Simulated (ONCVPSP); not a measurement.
## Building the ONCV potential for Tm (PBEsol, scalar-relativistic).

The input file (ONCVPSP 4.0.1):

```
# ATOM AND REFERENCE CONFIGURATION
# atsym  z   nc   nv     iexc    psfile
  Tm 69.00   10    4  -116133      upf
#
#   n    l    f
    1    0    2.00
    2    0    2.00
    2    1    6.00
    3    0    2.00
    3    1    6.00
    3    2   10.00
    4    0    2.00
    4    1    6.00
    4    2   10.00
    4    3   12.00
    5    0    2.00
    5    1    6.00
    5    2    2.00
    6    0    1.00
#
# PSEUDOPOTENTIAL AND OPTIMIZATION
# lmax
    2
#
#   l,   rc,      ep,       ncon, nbas, qcut
    0    2.25    0.00    5    9    5.90
    1    1.75    0.00    3    6    8.60
    2    2.60    0.00    3    7    6.50
#
# LOCAL POTENTIAL
# lloc, lpopt,  rc(5),   dvloc0
    4    5    1.20    0.00
#
# VANDERBILT-KLEINMAN-BYLANDER PROJECTORs
# l, nproj, debl
    0    2    1.10
    1    1    2.90
    2    2    1.30
#
# MODEL CORE CHARGE
# icmod, fcfact, rcfact
    0    0.00    0.00
#
# LOG DERIVATIVE ANALYSIS
# epsh1, epsh2, depsh
   -4.00    5.00    0.02
#
# OUTPUT GRID
# rlmax, drl
    6.00    0.01
#
# TEST CONFIGURATIONS
# ncnf
    4
# nvcnf
#   n    l    f
    4
    5    0    2.00
    5    1    6.00
    5    2    1.00
    6    0    2.00
#
    4
    5    0    2.00
    5    1    6.00
    5    2    1.00
    6    0    1.00
#
    4
    5    0    2.00
    5    1    6.00
    5    2    1.00
    6    0    0.00
#
    5
    5    0    2.00
    5    1    6.00
    5    2    0.00
    6    0    2.00
    6    1    1.00
#
```

Command:

```bash
oncvpsp.x < Tm.dat > Tm.out
```

Output (shortened: citation, most of the input echo, consistency checks and plot data are left out):

```
ONCVPSP  (Optimized Norm-Conservinng Vanderbilt PSeudopotential)
scalar-relativistic version 4.0.1

#   n    l    f        energy (Ha)
    1    0    2.00    -2.1782932E+03
    2    0    2.00    -3.6771187E+02
    2    1    6.00    -3.2470762E+02
    3    0    2.00    -8.2835479E+01
    3    1    6.00    -6.9816411E+01
    3    2   10.00    -5.3741147E+01
    4    0    2.00    -1.6500430E+01
    4    1    6.00    -1.2217555E+01
    4    2   10.00    -6.5318557E+00
    4    3   12.00    -3.1181494E-01
    5    0    2.00    -2.0774994E+00
    5    1    6.00    -1.0781761E+00
    5    2    2.00    -5.3459813E-02
    6    0    1.00    -1.5452402E-01

Reference configufation results
  iterations    44
  all-electron total energy (Ha)   -1.35629123D+04

Begin loop to  construct optimized pseudo wave functions
and semi-local pseudopoentials for all angular momenta

Calculating optimized projector #   1

 for l=   0

    Fraction of norm inside rc  0.981569
    Optimizing pswf for qcut=   5.90 a_B^-1,  ecut=  17.41 Ha
    Residual kinetic energy error=  5.50D-06 Ha

    Energy error per electron        Cutoff
         Ha          eV             Ha
         0.01000     0.27211        8.34
         0.00100     0.02721       12.08
         0.00010     0.00272       14.57
         0.00001     0.00027       17.07

Calculating optimized projector #   2

 for l=   0

    Fraction of norm inside rc  0.093059
    Optimizing pswf for qcut=   5.90 a_B^-1,  ecut=  17.41 Ha
    Residual kinetic energy error=  4.59D-06 Ha

    Energy error per electron        Cutoff
         Ha          eV             Ha
         0.01000     0.27211        3.35
         0.00100     0.02721       10.75
         0.00010     0.00272       13.96
         0.00001     0.00027       16.69

Calculating optimized projector #   1

 for l=   1

    Fraction of norm inside rc  0.758468
    Optimizing pswf for qcut=   8.59 a_B^-1,  ecut=  36.90 Ha
    Residual kinetic energy error=  3.21D-07 Ha

    Energy error per electron        Cutoff
         Ha          eV             Ha
         0.01000     0.27211       16.83
         0.00100     0.02721       23.36
         0.00010     0.00272       28.30
         0.00001     0.00027       32.13

   Wellstate for l =  2  n =  7
     eigenvalue =   1.2465
     asymptotic potential =   1.7465
     half-point radius =  5.3803

Calculating optimized projector #   1

 for l=   2

    Fraction of norm inside rc  0.468971
    Optimizing pswf for qcut=   6.51 a_B^-1,  ecut=  21.17 Ha
    Residual kinetic energy error=  4.39D-09 Ha

    Energy error per electron        Cutoff
         Ha          eV             Ha
         0.01000     0.27211        6.92
         0.00100     0.02721        9.93
         0.00010     0.00272       12.56
         0.00001     0.00027       14.83

Calculating optimized projector #   2

 for l=   2

    Fraction of norm inside rc  0.154475
    Optimizing pswf for qcut=   6.51 a_B^-1,  ecut=  21.17 Ha
    Residual kinetic energy error=  3.31D-09 Ha

    Energy error per electron        Cutoff
         Ha          eV             Ha
         0.01000     0.27211        8.15
         0.00100     0.02721       11.03
         0.00010     0.00272       13.62
         0.00001     0.00027       15.84

Construct Vanderbilt / Kleinmman-Bylander projectors

B matrix Hermiticity error, ll=   0
   1   2    1.7768E-04

  Orthonormal projector coefficients  1.0879E+01  1.4300E+00

B matrix Hermiticity error, ll=   2
   1   2   -6.5473E-05

  Orthonormal projector coefficients  5.1871E+00  5.7997E-01

Pseudoatom total energy  -40.148980

Diagnostic tests using Vanderbilt-Kleinman-Bylander pseudopotentials
  1 or more projectors used as specified by nproj input data

   l    rcore       rmatch      e in        delta e   norm test  slope test

   0   2.2503608   2.3186866  -2.0774994   0.0000009   1.0001564   1.0001420
   0   2.2503608   2.3186866  -0.1545240   0.0000008   1.0000211   1.0000175

   1   1.7503986   1.8035445  -1.0781761  -0.0000088   0.9999961   1.0000059

   2   2.6133746   2.6927224  -0.0534598  -0.0000000   1.0000239   1.0000173
   2   2.6133746   2.6927224   1.2465402   0.0000145   1.0001537   1.0001537

 Testing for bound ghosts
   n   l    E NL Schr. Eq   E Basis Diag.   E Cutoff

   1   0       -2.077498       -2.077498     69.46
   2   0       -0.154523       -0.135159     69.46

   2   1       -1.078185       -1.078076     32.44

   3   2       -0.053460       -0.048428     37.70

 Testing for highly-localized positive-energy ghosts
       l    <radius>/rc     E Basis Diag.   E Cutoff

       0        0.256320        1.734339     69.46  WARNING - GHOST(+)

Test configuration 0

   n   l     f        eae           eps        diff
   1   0  2.0000-2178.29318752
   2   0  2.0000 -367.71186937
   2   1  6.0000 -324.70762331
   3   0  2.0000  -82.83547882
   3   1  6.0000  -69.81641058
   3   2 10.0000  -53.74114744
   4   0  2.0000  -16.50042985
   4   1  6.0000  -12.21755510
   4   2 10.0000   -6.53185568
   4   3 12.0000   -0.31181494
   5   0  2.0000   -2.07749940   -2.07749846    9.40D-07
   5   1  6.0000   -1.07817611   -1.07818490   -8.79D-06
   5   2  2.0000   -0.05345981   -0.05345982   -2.03D-09
   6   0  1.0000   -0.15452402   -0.15452324    7.79D-07

    Total energies and differences
      AE_ref= -1.35629123D+04  AE_tst= -1.35629123D+04  dif=  0.00D+00
      PS_ref= -4.01489797D+01  PS_tst= -4.01489797D+01  dif= -3.55D-14
      PSP excitation error=  3.55D-14

Test configuration 1

   n   l     f        eae           eps        diff
   1   0  2.0000-2178.33104028
   2   0  2.0000 -367.75211031
   2   1  6.0000 -324.74779153
   3   0  2.0000  -82.87487686
   3   1  6.0000  -69.85581443
   3   2 10.0000  -53.78079451
   4   0  2.0000  -16.54030447
   4   1  6.0000  -12.25763645
   4   2 10.0000   -6.57235608
   4   3 12.0000   -0.35267784
   5   0  2.0000   -2.12002512   -2.12117843   -1.15D-03
   5   1  6.0000   -1.11732926   -1.11862066   -1.29D-03
   5   2  1.0000   -0.07326079   -0.07359725   -3.36D-04
   6   0  2.0000   -0.16576844   -0.16590487   -1.36D-04

    Total energies and differences
      AE_ref= -1.35629123D+04  AE_tst= -1.35630094D+04  dif= -9.71D-02
      PS_ref= -4.01489797D+01  PS_tst= -4.02461168D+01  dif= -9.71D-02
      PSP excitation error=  4.48D-05

Test configuration 2

   n   l     f        eae           eps        diff
   1   0  2.0000-2178.57650309
   2   0  2.0000 -367.99628513
   2   1  6.0000 -324.99204110
   3   0  2.0000  -83.11868078
   3   1  6.0000  -70.09962686
   3   2 10.0000  -54.02459005
   4   0  2.0000  -16.78423107
   4   1  6.0000  -12.50158915
   4   2 10.0000   -6.81629347
   4   3 12.0000   -0.59653359
   5   0  2.0000   -2.36423404   -2.36782239   -3.59D-03
   5   1  6.0000   -1.36141425   -1.36435205   -2.94D-03
   5   2  1.0000   -0.29663246   -0.29748234   -8.50D-04
   6   0  1.0000   -0.36575971   -0.36594550   -1.86D-04

    Total energies and differences
      AE_ref= -1.35629123D+04  AE_tst= -1.35627458D+04  dif=  1.67D-01
      PS_ref= -4.01489797D+01  PS_tst= -3.99821832D+01  dif=  1.67D-01
      PSP excitation error= -2.25D-04

Test configuration 3

psatom: WARNING lschvkbb convergence error n,l,iter=   3   2   4
ea(ii),et,emin,emax -5.871643E-02 -6.458807E-02 -6.458807E-02 -6.458807E-02
run_config: WARNING for fully non-local PS atom, stg. 1
 WARNING no output for configuration 4

Test configuration 4

   n   l     f        eae           eps        diff
   1   0  2.0000-2178.44608083
   2   0  2.0000 -367.86971843
   2   1  6.0000 -324.86532847
   3   0  2.0000  -82.99066423
   3   1  6.0000  -69.97161543
   3   2 10.0000  -53.89699720
   4   0  2.0000  -16.65683936
   4   1  6.0000  -12.37449531
   4   2 10.0000   -6.68980741
   4   3 12.0000   -0.47034197
   5   0  2.0000   -2.23976764   -2.24358565   -3.82D-03
   5   1  6.0000   -1.23127291   -1.23455143   -3.28D-03
   6   0  2.0000   -0.21513854   -0.21478836    3.50D-04
   6   1  1.0000   -0.08001684   -0.08086140   -8.45D-04

    Total energies and differences
      AE_ref= -1.35629123D+04  AE_tst= -1.35629635D+04  dif= -5.12D-02
      PS_ref= -4.01489797D+01  PS_tst= -4.02008495D+01  dif= -5.19D-02
      PSP excitation error=  6.78D-04
```

The run took about 5 s on one core of a shared server CPU.
